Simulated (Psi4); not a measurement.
Au, doublet (core potentials on Au).

Here is a job for Psi4.
```
memory 2 GB

molecule mol {
0 2
  Au    0.000000    0.000000    0.000000
}

set basis def2-sv(p)
set reference uks

energy('b3lyp')
print_variables()
```

Estimate the <S^2> that B3LYP/def2-SV(P) in Psi4 returns for this input.

0.751

This value belongs to the state on which the SCF converged, which isn't shown to be the lowest.
